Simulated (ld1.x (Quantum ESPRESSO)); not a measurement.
# Cutoff test, No, PAW

```
Element                 : No (Z = 102)
Generator               : ld1.x (Quantum ESPRESSO) 7.5
Type                    : PAW
Functional              : LDA (PZ)
Relativity              : scalar-relativistic
Frozen core             : [Xe] 4f14 5d10
Valence charge          : 24
Reference configuration : 5f13.5 6s2 6p6 6d0.5 7s2 7p0
Partial waves           : 6s (bound): rcut 1.70, rcutus 2.30 bohr; 7s (bound): rcut 1.70, rcutus 2.30 bohr; 6p (bound): rcut 2.35, rcutus 2.65 bohr; 7p (bound, empty): rcut 2.35, rcutus 2.65 bohr; 6d (bound): rcut 2.35, rcutus 2.95 bohr; 6d channel at 3.25 Ry: rcut 2.35, rcutus 2.95 bohr; 5f (bound): rcut 1.35, rcutus 1.55 bohr; 5f channel at 0.3 Ry: rcut 1.35, rcutus 1.55 bohr
Local potential         : all-electron potential smoothed inside 2.90 bohr (lloc = -1)
Core correction         : Bessel-smoothed model core inside 1.45 bohr
Augmentation charge     : BG, radius 1.30 bohr
```

The pseudo-atom Hamiltonian at the reference potential is diagonalised in spherical Bessel functions j_l(qr) that vanish at 20 bohr, with q² up to the cutoff. All-electron valence levels (Ry): 6s -4.9068, 7s -0.3600, 6p -2.0422, 7p -0.0784, 6d -0.0773, 5f -0.6348.

How do the lowest levels (Ry) of each channel move with the cutoff, and are there ghosts?

```csv
cutoff (Ry),s #1,s #2,p #1,p #2,d #1,f #1,f #2,Σ f·Δε (mRy)
8,-4.8940,-0.2962,-2.0309,-0.0593,-0.0713,0.0953,0.2101,10081.8
18,-4.9066,-0.3592,-2.0421,-0.0777,-0.0775,0.0952,0.2089,9859.4
40,-4.9068,-0.3604,-2.0423,-0.0784,-0.0775,-0.5606,0.0954,1001.9
60,-4.9068,-0.3604,-2.0423,-0.0784,-0.0775,-0.6332,0.0953,21.8
110,-4.9068,-0.3604,-2.0423,-0.0784,-0.0775,-0.6347,0.0953,1.9
180,-4.9068,-0.3604,-2.0423,-0.0784,-0.0775,-0.6348,0.0953,0.1
400,-4.9068,-0.3604,-2.0423,-0.0784,-0.0775,-0.6348,0.0953,0.0
```

Result: no extra level below or beside the all-electron valence levels (s, p, d, f tested); 10 mRy is reached at 80 Ry and 1 mRy at 140 Ry.

Test run stopped at test 1 of 9 (negative rho).

Time and hardware: the run behind this took 2.1 s of wall time on one thread (processor not recorded).
